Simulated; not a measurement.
Reactions of CH5NSSi (`S[SiH]1CN1`).

Computed with an electronic-structure code on PBE0-D4/def2-TZVP structures; ΔE is electronic, products minus reactants. CCSD(T)/CBS is the MP2 limit (def2-TZVPP, def2-QZVPP) plus CCSD(T) − MP2 in def2-TZVPP, frozen cores. This one scheme is used for every species. Functionals use def2-TZVPP. B3LYP here is the variant with VWN-RPA as its local correlation; programs differ in this. Elements past krypton have def2 core potentials. For Ge, Sn outer-core shells are correlated without core-valence functions, which leaves a few kJ/mol of doubt a bond. Scalar relativity is left out up to krypton. One conformer a species, not always the lowest.

```
                                                              reaction  CCSD(T)/CBS(def2) (kcal/mol)
                   `S[SiH]1CN1` + `CCC(C)N` → `N[SiH]1CN1` + `CCC(C)S`                          -5.0
`S[SiH]1CN1` + `[SH][SnH2][SH]` → `C1N[SiH2]1` + `[SH][SnH]([SH])[SH]`                          -1.0
                                           `S[SiH]1CN1` → `N[SiH]1CS1`                         -25.9
                 `S[SiH]1CN1` + `CC(C)CCS` → `SC[SiH]1CN1` + `CC(C)CS`                             ?
         `S[SiH]1CN1` + `[OH][Zn][SH]` → `O[SiH]1CN1` + `[SH][Zn][SH]`                         -23.5
                               `S[SiH]1CN1` + H₂O → `O[SiH]1CN1` + H₂S                          -9.0
             `S[SiH]1CN1` + `BN[SiH2]Cl` → `BN[SiH]1CN1` + `S[SiH2]Cl`                           0.1
   `S[SiH]1CN1` + `[GeH3][S][GeH3]` → `[GeH3][SiH]1CN1` + `S[S][GeH3]`                             ?
```

Problem. Fill in the missing values. (Best estimate.)

Solution. The calculation gave: `S[SiH]1CN1` + `CC(C)CCS` → `SC[SiH]1CN1` + `CC(C)CS`: +17.3 kcal/mol; `S[SiH]1CN1` + `[GeH3][S][GeH3]` → `[GeH3][SiH]1CN1` + `S[S][GeH3]`: +32.8 kcal/mol.

Largest T1 diagnostic: 0.016, for `[OH][Zn][SH]`.

Wall times of runs on species here (3 to 18 atoms): PBE0-D4/def2-TZVPP single point (22 runs), 0.2 to 17 s each on 2 to 4 threads, plus one NVIDIA H100 GPU for 2 of the runs; PBE0-D4/def2-TZVP vibrational analysis (17 runs), 0.8 s to 4.3 min each on 2 to 4 threads. They ran on various AMD EPYC, Arm Neoverse and Intel Xeon processors (where recorded). Some hosts and some GPUs were shared, so the times are rough. The program was a development build.
